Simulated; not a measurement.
Nudged elastic band run: FH7O6W

Input:

```yaml
crystal:
  periodic: [false, false, false]
  atoms:
    - { symbol: W, position_ang: [-0.029776, -0.332847, 0.128404] }
    - { symbol: O, position_ang: [0.564715, -0.160681, 1.893249] }
    - { symbol: H, position_ang: [0.85381, 0.723605, 2.317705] }
    - { symbol: O, position_ang: [1.746055, -0.500828, -0.628354] }
    - { symbol: H, position_ang: [2.425445, -0.802998, 0.007105] }
    - { symbol: O, position_ang: [0.007084, 1.702779, 0.352235] }
    - { symbol: H, position_ang: [-0.259439, 2.214628, -0.43275] }
    - { symbol: O, position_ang: [-1.938125, -0.343943, 0.252019] }
    - { symbol: H, position_ang: [-2.573832, -0.459449, -0.476726] }
    - { symbol: O, position_ang: [-0.072057, -2.251293, 0.237178] }
    - { symbol: H, position_ang: [-0.809261, -2.716732, 0.673614] }
    - { symbol: O, position_ang: [-0.360773, 0.125224, -1.732645] }
    - { symbol: H, position_ang: [0.463953, 0.197221, -2.254379] }
    - { symbol: F, position_ang: [1.079958, 2.239488, 2.418852] }
    - { symbol: H, position_ang: [0.605242, 2.233627, 1.517095] }
basis:
  gaussian: { orbitals: def2-SVP }
hamiltonian:
  xc: pbe
neb:
  order_check: false
  images: 7
  f_tol: 0.05
  max_iterations: 60
  final_atoms:
    - { symbol: W, position_ang: [0.12847089, -0.21196622, -0.34438778] }
    - { symbol: O, position_ang: [-1.13724767, 0.81428078, 3.0000716] }
    - { symbol: H, position_ang: [-1.27191473, 1.77148204, 3.13590966] }
    - { symbol: O, position_ang: [1.94206934, -0.93477714, -0.63564072] }
    - { symbol: H, position_ang: [2.57546843, -0.27463568, -0.97484859] }
    - { symbol: O, position_ang: [0.83187526, 1.45216967, -1.08480503] }
    - { symbol: H, position_ang: [1.34545649, 1.99085245, -0.45262708] }
    - { symbol: O, position_ang: [-1.47557516, 0.24027485, 0.50478793] }
    - { symbol: H, position_ang: [-1.57172816, 0.43709919, 1.50445695] }
    - { symbol: O, position_ang: [-0.0240341, -2.00907539, 0.28020995] }
    - { symbol: H, position_ang: [0.79207984, -2.54536698, 0.19528995] }
    - { symbol: O, position_ang: [-0.61599758, -0.41355616, -2.06131088] }
    - { symbol: H, position_ang: [-0.5255876, 0.22480809, -2.79239058] }
    - { symbol: F, position_ang: [0.90648271, 0.5736391, 1.30471174] }
    - { symbol: H, position_ang: [-0.19681897, 0.75257241, 2.69317488] }
  initial_path:
    images:
      - { positions_ang: [[-0.029776, -0.332847, 0.128404], [0.564715, -0.160681, 1.893249], [0.85381, 0.723605, 2.317705], [1.746055, -0.500828, -0.628354], [2.425445, -0.802998, 0.007105], [0.007084, 1.702779, 0.352235], [-0.259439, 2.214628, -0.43275], [-1.938125, -0.343943, 0.252019], [-2.573832, -0.459449, -0.476726], [-0.072057, -2.251293, 0.237178], [-0.809261, -2.716732, 0.673614], [-0.360773, 0.125224, -1.732645], [0.463953, 0.197221, -2.254379], [1.079958, 2.239488, 2.418852], [0.605242, 2.233627, 1.517095]] }
      - { positions_ang: [[-0.02361793, -0.25176372, 0.09780534], [0.42925542, -0.10217121, 1.9935302], [0.41882295, 0.49691834, 2.40128433], [1.79317501, -0.38449047, -0.4754597], [2.38371298, -0.85026524, 0.00377036], [0.01055958, 1.75959883, 0.24825926], [-0.34891819, 2.22355661, -0.51901702], [-1.93979938, -0.25334473, 0.19621312], [-2.49837919, -0.36191987, -0.11246523], [-0.0618612, -2.17524128, 0.19680516], [-0.51784675, -2.60206285, 0.74395773], [-0.27780014, 0.07444981, -1.78263502], [0.47430955, 0.3215548, -2.26681512], [1.16887907, 2.04634132, 1.96763027], [0.69250721, 1.92664065, 1.57973832]] }
      - { positions_ang: [[-0.01745987, -0.17068045, 0.06720667], [0.29379584, -0.04366142, 2.09381139], [-0.01616409, 0.27023168, 2.48486365], [1.84029502, -0.26815294, -0.3225654], [2.34198096, -0.89753248, 0.00043573], [0.01403517, 1.81641867, 0.14428352], [-0.43839738, 2.23248522, -0.60528403], [-1.94147376, -0.16274646, 0.14040725], [-2.42292637, -0.26439073, 0.25179554], [-0.05166541, -2.09918956, 0.15643232], [-0.22643249, -2.48739371, 0.81430145], [-0.19482728, 0.02367563, -1.83262504], [0.48466611, 0.4458886, -2.27925125], [1.25780013, 1.85319464, 1.51640855], [0.77977242, 1.6196543, 1.64238164]] }
      - { positions_ang: [[-0.0113018, -0.08959717, 0.03660801], [0.15833625, 0.01484837, 2.19409259], [-0.45115114, 0.04354502, 2.56844298], [1.88741502, -0.1518154, -0.1696711], [2.30024894, -0.94479972, -0.00289891], [0.01751075, 1.8732385, 0.04030778], [-0.52787657, 2.24141383, -0.69155105], [-1.94314813, -0.07214818, 0.08460137], [-2.34747356, -0.1668616, 0.61605631], [-0.04146961, -2.02313784, 0.11605949], [0.06498176, -2.37272456, 0.88464518], [-0.11185442, -0.02709856, -1.88261505], [0.49502266, 0.57022241, -2.29168737], [1.3467212, 1.66004796, 1.06518682], [0.86703763, 1.31266796, 1.70502495]] }
      - { positions_ang: [[-0.00514374, -0.00851389, 0.00600935], [0.02287667, 0.07335816, 2.29437379], [-0.88613819, -0.18314164, 2.6520223], [1.93453503, -0.03547787, -0.0167768], [2.25851692, -0.99206696, -0.00623355], [0.02098633, 1.93005834, -0.06366796], [-0.61735575, 2.25034244, -0.77781806], [-1.94482251, 0.01845009, 0.02879549], [-2.27202074, -0.06933247, 0.98031708], [-0.03127381, -1.94708612, 0.07568665], [0.35639602, -2.25805541, 0.95498891], [-0.02888156, -0.07787275, -1.93260507], [0.50537922, 0.69455621, -2.3041235], [1.43564227, 1.46690128, 0.61396509], [0.95430284, 1.00568161, 1.76766827]] }
      - { positions_ang: [[0.02825992, -0.05937697, -0.08158993], [-0.26715441, 0.25858881, 2.47079824], [-0.98258232, 0.30551428, 2.77299414], [1.93641861, -0.26030269, -0.17149278], [2.3377548, -0.81270914, -0.24838731], [0.22370857, 1.81058617, -0.31895222], [-0.12665269, 2.18546995, -0.69652032], [-1.82751067, 0.07390628, 0.1477936], [-2.09694759, 0.05727544, 1.11135205], [-0.02946388, -1.96258344, 0.12681747], [0.46531697, -2.32988331, 0.76506417], [-0.17566056, -0.1617936, -1.96478153], [0.24763752, 0.57711918, -2.42619027], [1.30335238, 1.24358573, 0.78665176], [0.66652239, 0.94240431, 1.99904492]] }
      - { positions_ang: [[0.06166358, -0.11024006, -0.16918921], [-0.5571855, 0.44381947, 2.64722269], [-1.07902646, 0.7941702, 2.89396598], [1.93830218, -0.48512751, -0.32620876], [2.41699268, -0.63335132, -0.49054107], [0.4264308, 1.69111401, -0.57423649], [0.36405037, 2.12059745, -0.61522257], [-1.71019884, 0.12936247, 0.26679171], [-1.92187445, 0.18388336, 1.24238701], [-0.02765396, -1.97808076, 0.1779483], [0.57423793, -2.4017112, 0.57513943], [-0.32243957, -0.24571446, -1.99695798], [-0.01010419, 0.45968215, -2.54825704], [1.17106249, 1.02027019, 0.95933842], [0.37874193, 0.87912701, 2.23042158]] }
      - { positions_ang: [[0.09506723, -0.16110314, -0.2567885], [-0.84721658, 0.62905012, 2.82364715], [-1.17547059, 1.28282612, 3.01493782], [1.94018576, -0.70995232, -0.48092474], [2.49623055, -0.4539935, -0.73269483], [0.62915303, 1.57164184, -0.82952076], [0.85475343, 2.05572495, -0.53392482], [-1.592887, 0.18481866, 0.38578982], [-1.7468013, 0.31049127, 1.37342198], [-0.02584403, -1.99357807, 0.22907912], [0.68315888, -2.47353909, 0.38521469], [-0.46921857, -0.32963531, -2.02913443], [-0.26784589, 0.34224512, -2.67032381], [1.0387726, 0.79695464, 1.13202508], [0.09096148, 0.81584971, 2.46179823]] }
      - { positions_ang: [[0.12847089, -0.21196622, -0.34438778], [-1.13724767, 0.81428078, 3.0000716], [-1.27191473, 1.77148204, 3.13590966], [1.94206934, -0.93477714, -0.63564072], [2.57546843, -0.27463568, -0.97484859], [0.83187526, 1.45216967, -1.08480503], [1.34545649, 1.99085245, -0.45262708], [-1.47557516, 0.24027485, 0.50478793], [-1.57172816, 0.43709919, 1.50445695], [-0.0240341, -2.00907539, 0.28020995], [0.79207984, -2.54536698, 0.19528995], [-0.61599758, -0.41355616, -2.06131088], [-0.5255876, 0.22480809, -2.79239058], [0.90648271, 0.5736391, 1.30471174], [-0.19681897, 0.75257241, 2.69317488]] }
```

Command:

```bash
$ dft run input.yaml --threads 4 --pin off --max-ram 5120MiB --backend cpu --events-out ev --progress --plain --runs-dir out
```

Output, in part (warnings, iteration lines):

```
NEB end point (image 0): max|allowed force component| = 9.053e-3 eV/Å (the criterion of neb.relax_end_points is 1.000e-2)
NEB end point (image 8): max|allowed force component| = 2.417e-2 eV/Å (the criterion of neb.relax_end_points is 1.000e-2)
NEB iter   1: max|band force component| = 2.734e2 eV/Å  barrier→ = 63.5322 eV  barrier← = 63.9351 eV  Δτ_max = 0.2000 Å  (430 SCF iters)
NEB iter   2: max|band force component| = 4.030e1 eV/Å  barrier→ = 8.9292 eV  barrier← = 9.3321 eV  Δτ_max = 0.2000 Å  (302 SCF iters)
NEB iter   3: max|band force component| = 2.579e1 eV/Å  barrier→ = 4.6178 eV  barrier← = 5.0207 eV  Δτ_max = 0.2000 Å  (291 SCF iters)
NEB iter   4: max|band force component| = 1.171e1 eV/Å  barrier→ = 2.0918 eV  barrier← = 2.4947 eV  Δτ_max = 0.1998 Å  (276 SCF iters)
NEB iter   5: max|band force component| = 5.069e0 eV/Å  barrier→ = 1.4397 eV  barrier← = 1.8426 eV  Δτ_max = 0.1988 Å  (271 SCF iters)
NEB iter   6: max|band force component| = 2.461e0 eV/Å  barrier→ = 1.3623 eV  barrier← = 1.7652 eV  Δτ_max = 0.2000 Å  (271 SCF iters)
NEB iter   7: max|band force component| = 1.698e0 eV/Å  barrier→ = 1.2486 eV  barrier← = 1.6515 eV  Δτ_max = 0.1988 Å  (269 SCF iters)
NEB iter   8: max|band force component| = 1.251e0 eV/Å  barrier→ = 0.9160 eV  barrier← = 1.3189 eV  Δτ_max = 0.2000 Å  (268 SCF iters)
NEB iter   9: max|band force component| = 8.071e-1 eV/Å  barrier→ = 0.9291 eV  barrier← = 1.3320 eV  Δτ_max = 0.2000 Å  (262 SCF iters)
NEB iter  10: max|band force component| = 1.536e0 eV/Å  barrier→ = 1.0355 eV  barrier← = 1.4384 eV  Δτ_max = 0.1007 Å  (264 SCF iters)
NEB iter  11: max|band force component| = 8.202e-1 eV/Å  barrier→ = 1.0644 eV  barrier← = 1.4673 eV  CI = image 4  Δτ_max = 0.2000 Å  (263 SCF iters)
NEB iter  12: max|band force component| = 7.630e-1 eV/Å  barrier→ = 1.0818 eV  barrier← = 1.4847 eV  CI = image 4  Δτ_max = 0.2000 Å  (265 SCF iters)
NEB iter  13: max|band force component| = 7.315e-1 eV/Å  barrier→ = 1.1312 eV  barrier← = 1.5341 eV  CI = image 4  Δτ_max = 0.1927 Å  (265 SCF iters)
NEB iter  14: max|band force component| = 3.181e-1 eV/Å  barrier→ = 1.0858 eV  barrier← = 1.4886 eV  CI = image 4  Δτ_max = 0.1587 Å  (253 SCF iters)
NEB iter  15: max|band force component| = 2.351e-1 eV/Å  barrier→ = 1.0601 eV  barrier← = 1.4630 eV  CI = image 4  Δτ_max = 0.1887 Å  (242 SCF iters)
NEB iter  16: max|band force component| = 5.345e-1 eV/Å  barrier→ = 1.0302 eV  barrier← = 1.4331 eV  CI = image 4  Δτ_max = 0.1005 Å  (247 SCF iters)
NEB iter  17: max|band force component| = 2.523e-1 eV/Å  barrier→ = 1.0128 eV  barrier← = 1.4156 eV  CI = image 4  Δτ_max = 0.2000 Å  (240 SCF iters)
NEB iter  18: max|band force component| = 4.072e-1 eV/Å  barrier→ = 1.0014 eV  barrier← = 1.4043 eV  CI = image 4  Δτ_max = 0.1004 Å  (255 SCF iters)
NEB iter  19: max|band force component| = 2.362e-1 eV/Å  barrier→ = 0.9925 eV  barrier← = 1.3954 eV  CI = image 4  Δτ_max = 0.1013 Å  (243 SCF iters)
NEB iter  20: max|band force component| = 2.204e-1 eV/Å  barrier→ = 0.9879 eV  barrier← = 1.3908 eV  CI = image 4  Δτ_max = 0.1002 Å  (249 SCF iters)
NEB iter  21: max|band force component| = 1.370e-1 eV/Å  barrier→ = 0.9862 eV  barrier← = 1.3891 eV  CI = image 4  Δτ_max = 0.1010 Å  (235 SCF iters)
NEB iter  22: max|band force component| = 1.353e-1 eV/Å  barrier→ = 0.9854 eV  barrier← = 1.3883 eV  CI = image 4  Δτ_max = 0.0502 Å  (235 SCF iters)
NEB iter  23: max|band force component| = 1.123e-1 eV/Å  barrier→ = 0.9851 eV  barrier← = 1.3880 eV  CI = image 4  Δτ_max = 0.1007 Å  (237 SCF iters)
NEB iter  24: max|band force component| = 1.573e-1 eV/Å  barrier→ = 0.9851 eV  barrier← = 1.3880 eV  CI = image 4  Δτ_max = 0.1011 Å  (243 SCF iters)
NEB iter  25: max|band force component| = 1.901e-1 eV/Å  barrier→ = 0.9852 eV  barrier← = 1.3881 eV  CI = image 4  Δτ_max = 0.0502 Å  (240 SCF iters)
NEB iter  26: max|band force component| = 2.173e-1 eV/Å  barrier→ = 0.9852 eV  barrier← = 1.3881 eV  CI = image 4  Δτ_max = 0.1015 Å  (236 SCF iters)
NEB iter  27: max|band force component| = 2.330e-1 eV/Å  barrier→ = 0.9852 eV  barrier← = 1.3880 eV  CI = image 4  Δτ_max = 0.0995 Å  (253 SCF iters)
NEB iter  28: max|band force component| = 1.825e-1 eV/Å  barrier→ = 0.9851 eV  barrier← = 1.3880 eV  CI = image 4  Δτ_max = 0.1001 Å  (238 SCF iters)
NEB iter  29: max|band force component| = 3.711e-1 eV/Å  barrier→ = 0.9851 eV  barrier← = 1.3880 eV  CI = image 4  Δτ_max = 0.0502 Å  (241 SCF iters)
NEB iter  30: max|band force component| = 5.319e-1 eV/Å  barrier→ = 0.9851 eV  barrier← = 1.3880 eV  CI = image 4  Δτ_max = 0.0251 Å  (236 SCF iters)
NEB iter  31: max|band force component| = 1.558e-1 eV/Å  barrier→ = 0.9851 eV  barrier← = 1.3880 eV  CI = image 4  Δτ_max = 0.0503 Å  (228 SCF iters)
NEB iter  32: max|band force component| = 1.295e-1 eV/Å  barrier→ = 0.9851 eV  barrier← = 1.3880 eV  CI = image 4  Δτ_max = 0.1007 Å  (225 SCF iters)
NEB iter  33: max|band force component| = 9.920e-2 eV/Å  barrier→ = 0.9851 eV  barrier← = 1.3880 eV  CI = image 4  Δτ_max = 0.1006 Å  (216 SCF iters)
NEB iter  34: max|band force component| = 6.754e-2 eV/Å  barrier→ = 0.9851 eV  barrier← = 1.3880 eV  CI = image 4  Δτ_max = 0.1005 Å  (213 SCF iters)
NEB iter  35: max|band force component| = 6.945e-2 eV/Å  barrier→ = 0.9851 eV  barrier← = 1.3880 eV  CI = image 4  Δτ_max = 0.0502 Å  (199 SCF iters)
NEB iter  36: max|band force component| = 1.126e-1 eV/Å  barrier→ = 0.9851 eV  barrier← = 1.3880 eV  CI = image 4  Δτ_max = 0.0250 Å  (208 SCF iters)
NEB iter  37: max|band force component| = 7.707e-2 eV/Å  barrier→ = 0.9851 eV  barrier← = 1.3880 eV  CI = image 4  Δτ_max = 0.0250 Å  (209 SCF iters)
NEB iter  38: max|band force component| = 5.959e-2 eV/Å  barrier→ = 0.9851 eV  barrier← = 1.3880 eV  CI = image 4  Δτ_max = 0.0500 Å  (195 SCF iters)
NEB iter  39: max|band force component| = 7.440e-2 eV/Å  barrier→ = 0.9851 eV  barrier← = 1.3880 eV  CI = image 4  Δτ_max = 0.0501 Å  (186 SCF iters)
NEB iter  40: max|band force component| = 8.877e-2 eV/Å  barrier→ = 0.9851 eV  barrier← = 1.3880 eV  CI = image 4  Δτ_max = 0.0500 Å  (184 SCF iters)
NEB iter  41: max|band force component| = 1.017e-1 eV/Å  barrier→ = 0.9851 eV  barrier← = 1.3880 eV  CI = image 4  Δτ_max = 0.1001 Å  (182 SCF iters)
NEB iter  42: max|band force component| = 1.462e-1 eV/Å  barrier→ = 0.9851 eV  barrier← = 1.3880 eV  CI = image 4  Δτ_max = 0.1995 Å  (182 SCF iters)
NEB iter  43: max|band force component| = 2.055e-1 eV/Å  barrier→ = 0.9851 eV  barrier← = 1.3880 eV  CI = image 4  Δτ_max = 0.1983 Å  (203 SCF iters)
NEB iter  44: max|band force component| = 4.905e-1 eV/Å  barrier→ = 0.9851 eV  barrier← = 1.3880 eV  CI = image 4  Δτ_max = 0.0992 Å  (194 SCF iters)
NEB iter  45: max|band force component| = 1.282e0 eV/Å  barrier→ = 0.9851 eV  barrier← = 1.3880 eV  CI = image 4  Δτ_max = 0.0502 Å  (185 SCF iters)
NEB iter  46: max|band force component| = 1.038e0 eV/Å  barrier→ = 0.9851 eV  barrier← = 1.3880 eV  CI = image 4  Δτ_max = 0.1003 Å  (189 SCF iters)
NEB iter  47: max|band force component| = 4.000e-1 eV/Å  barrier→ = 0.9851 eV  barrier← = 1.3880 eV  CI = image 4  Δτ_max = 0.2000 Å  (194 SCF iters)
NEB iter  48: max|band force component| = 3.957e-1 eV/Å  barrier→ = 0.9851 eV  barrier← = 1.3880 eV  CI = image 4  Δτ_max = 0.2000 Å  (205 SCF iters)
NEB iter  49: max|band force component| = 3.963e-1 eV/Å  barrier→ = 0.9851 eV  barrier← = 1.3880 eV  CI = image 4  Δτ_max = 0.1011 Å  (214 SCF iters)
NEB iter  50: max|band force component| = 2.219e-1 eV/Å  barrier→ = 0.9851 eV  barrier← = 1.3880 eV  CI = image 4  Δτ_max = 0.1000 Å  (205 SCF iters)
NEB iter  51: max|band force component| = 2.205e-1 eV/Å  barrier→ = 0.9851 eV  barrier← = 1.3880 eV  CI = image 4  Δτ_max = 0.1002 Å  (224 SCF iters)
NEB iter  52: max|band force component| = 1.708e-1 eV/Å  barrier→ = 0.9851 eV  barrier← = 1.3880 eV  CI = image 4  Δτ_max = 0.0999 Å  (215 SCF iters)
NEB iter  53: max|band force component| = 1.174e-1 eV/Å  barrier→ = 0.9851 eV  barrier← = 1.3880 eV  CI = image 4  Δτ_max = 0.1001 Å  (209 SCF iters)
NEB iter  54: max|band force component| = 1.442e-1 eV/Å  barrier→ = 0.9851 eV  barrier← = 1.3880 eV  CI = image 4  Δτ_max = 0.0998 Å  (210 SCF iters)
NEB iter  55: max|band force component| = 1.081e-1 eV/Å  barrier→ = 0.9851 eV  barrier← = 1.3880 eV  CI = image 4  Δτ_max = 0.0998 Å  (195 SCF iters)
NEB iter  56: max|band force component| = 9.140e-2 eV/Å  barrier→ = 0.9851 eV  barrier← = 1.3880 eV  CI = image 4  Δτ_max = 0.0761 Å  (210 SCF iters)
NEB iter  57: max|band force component| = 9.191e-2 eV/Å  barrier→ = 0.9851 eV  barrier← = 1.3880 eV  CI = image 4  Δτ_max = 0.0997 Å  (209 SCF iters)
NEB iter  58: max|band force component| = 1.238e-1 eV/Å  barrier→ = 0.9850 eV  barrier← = 1.3879 eV  CI = image 4  Δτ_max = 0.0500 Å  (230 SCF iters)
NEB iter  59: max|band force component| = 1.924e-1 eV/Å  barrier→ = 0.9851 eV  barrier← = 1.3880 eV  CI = image 4  Δτ_max = 0.0250 Å  (228 SCF iters)
NEB iter  60: max|band force component| = 1.089e-1 eV/Å  barrier→ = 0.9845 eV  barrier← = 1.3874 eV  CI = image 4  Δτ_max = 0.0501 Å  (219 SCF iters)
Error: NEB band did not converge after 60 iterations: max|band force component| = 1.09e-1 eV/Å (threshold 5.0e-2); raise `neb.max_iterations` in a new run, which can start from the last band evaluated (`neb.initial_path`, with `crystal.atoms` and `neb.final_atoms` set to its first and last images), …
```

The run ended unconverged. The band didn't meet its force threshold, so its energies are provisional: the largest band force was still 0.11 eV/Å, and over the last iterations the top stayed at 0.99 eV. Neighbouring images lie up to 4.0 Å apart, so the band is torn or far too coarse. The orbitals stay closed-shell, which can raise the energy where a bond breaks towards radicals; this wasn't checked here.

Final band (atoms are numbered from 1 in the order of the input):

```json
{"image": "0", "path coordinate (Å)": "0.00", "energy (kcal/mol)": "0.0", "W1–O2 (Å)": "1.87", "W1–F14 (Å)": "3.62", "O2–H15 (Å)": "2.42"}
{"image": "1", "path coordinate (Å)": "3.96", "energy (kcal/mol)": "0.3", "W1–O2 (Å)": "1.92", "W1–F14 (Å)": "3.54", "O2–H15 (Å)": "3.54"}
{"image": "2", "path coordinate (Å)": "7.92", "energy (kcal/mol)": "5.5", "W1–O2 (Å)": "2.09", "W1–F14 (Å)": "3.57", "O2–H15 (Å)": "1.47"}
{"image": "3", "path coordinate (Å)": "11.87", "energy (kcal/mol)": "1.6", "W1–O2 (Å)": "2.01", "W1–F14 (Å)": "3.56", "O2–H15 (Å)": "1.51"}
{"image": "4", "path coordinate (Å)": "15.80", "energy (kcal/mol)": "22.7", "W1–O2 (Å)": "2.10", "W1–F14 (Å)": "2.30", "O2–H15 (Å)": "1.29"}
{"image": "5", "path coordinate (Å)": "18.09", "energy (kcal/mol)": "9.9", "W1–O2 (Å)": "2.51", "W1–F14 (Å)": "1.93", "O2–H15 (Å)": "0.98"}
{"image": "6", "path coordinate (Å)": "20.39", "energy (kcal/mol)": "3.8", "W1–O2 (Å)": "3.42", "W1–F14 (Å)": "1.93", "O2–H15 (Å)": "0.99"}
{"image": "7", "path coordinate (Å)": "22.68", "energy (kcal/mol)": "-8.5", "W1–O2 (Å)": "3.67", "W1–F14 (Å)": "2.02", "O2–H15 (Å)": "1.00"}
{"image": "8", "path coordinate (Å)": "24.97", "energy (kcal/mol)": "-9.3", "W1–O2 (Å)": "3.72", "W1–F14 (Å)": "1.99", "O2–H15 (Å)": "0.99"}
```

Time of the run: 19 min on 4 threads of Arm Neoverse V1, with other jobs on the host, peak memory 0.22 GiB.
